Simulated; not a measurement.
Reactions of C6H7ClF4O2Ti, SMILES `CC1=CC(C(F)(F)F)=[O+][Ti-]([CH3])([F])([Cl])[O]1`.

Program: an electronic-structure code. Geometries: PBE0-D4/def2-TZVP. ΔE: electronic, gas phase. CBS: MP2 limit from def2 TZ/QZ plus the TZ coupled-cluster correction, frozen cores. This one scheme is used for every species. DFT in def2-TZVPP. For Ti outer-core shells are correlated without core-valence functions, which leaves a few kJ/mol of doubt a bond. Scalar relativity is left out up to krypton. Each species was taken in one conformer, which may not be the lowest.

```csv
reaction,CCSD(T)/CBS(def2) (eV)
`CC1=CC(C(F)(F)F)=[O+][Ti-]([CH3])([F])([Cl])[O]1` + H–F → `CC1=CC(C(F)(F)F)=[O+][Ti-]([F])([F])([Cl])[O]1` + CH₄,-1.80
`CC1=CC(C(F)(F)F)=[O+][Ti-]([CH3])([F])([Cl])[O]1` + `N#C[Si](F)(F)Cl` → `CC1=CC(C(F)(F)F)=[O+][Ti-]([F])([Cl])([Cl])[O]1` + `C[Si](F)(F)C#N`,-0.73
`CC1=CC(C(F)(F)F)=[O+][Ti-]([CH3])([F])([Cl])[O]1` + H₂O → `CC1=CC(C(F)(F)F)=[O+][Ti-]([OH])([F])([Cl])[O]1` + CH₄,-1.43
`CC1=CC(C(F)(F)F)=[O+][Ti-]([CH3])([F])([Cl])[O]1` + HCl → `CC1=CC(C(F)(F)F)=[O+][Ti-]([F])([Cl])([Cl])[O]1` + CH₄,-1.56
`CC1=CC(C(F)(F)F)=[O+][Ti-]([CH3])([F])([Cl])[O]1` + `[F][Ti]([F])([Cl])[Cl]` → `[CH3][Ti]([F])([F])[Cl]` + `CC1=CC(C(F)(F)F)=[O+][Ti-]([F])([Cl])([Cl])[O]1`,?
`CC1=CC(C(F)(F)F)=[O+][Ti-]([CH3])([F])([Cl])[O]1` + `FB(F)O[SiH3]` → `CC1=CC(C(F)(F)F)=[O+][Ti-]([F])([F])([Cl])[O]1` + `CB(F)O[SiH3]`,-0.44
`CC1=CC(C(F)(F)F)=[O+][Ti-]([CH3])([F])([Cl])[O]1` + H–F → `CC1=CC(C(F)(F)F)=[O+][Ti-]([CH3])([F])([F])[O]1` + HCl,-0.12
`CC1=CC(C(F)(F)F)=[O+][Ti-]([CH3])([F])([Cl])[O]1` + `B[SiH](O)[SiH3]` → `CC1=CC(C(F)(F)F)=[O+][Ti-]([OH])([F])([Cl])[O]1` + `B[SiH](C)[SiH3]`,?
```

Problem. Fill in the missing values. (Best estimate.)

Solution. The calculation gave: `CC1=CC(C(F)(F)F)=[O+][Ti-]([CH3])([F])([Cl])[O]1` + `[F][Ti]([F])([Cl])[Cl]` → `[CH3][Ti]([F])([F])[Cl]` + `CC1=CC(C(F)(F)F)=[O+][Ti-]([F])([Cl])([Cl])[O]1`: +0.11 eV; `CC1=CC(C(F)(F)F)=[O+][Ti-]([CH3])([F])([Cl])[O]1` + `B[SiH](O)[SiH3]` → `CC1=CC(C(F)(F)F)=[O+][Ti-]([OH])([F])([Cl])[O]1` + `B[SiH](C)[SiH3]`: -0.58 eV.

Largest T1 diagnostic: 0.024, for `[F][Ti]([F])([Cl])[Cl]`.

Wall-clock times of runs on species here (2 to 21 atoms): PBE0-D4/def2-TZVPP single point (17 runs), 0.15 to 7 s each on 2 to 11 threads, plus one NVIDIA H100 GPU for 5 of the runs; PBE0-D4/def2-TZVP relaxation (17 runs), 0.65 to 98 s each on 2 to 11 threads, plus one NVIDIA H100 GPU for 5 of the runs; PBE0-D4/def2-TZVP vibrational analysis (12 runs), 0.8 s to 2.7 min each on 2 to 4 threads; CCSD(T)/def2-TZVPP single point (17 runs), 0.25 s to 8.5 min each on 2 to 11 threads, plus one NVIDIA H100 GPU for 5 of the runs. They ran on various AMD EPYC and Arm Neoverse processors (where recorded). Some hosts were shared with other jobs. The program was a development build.
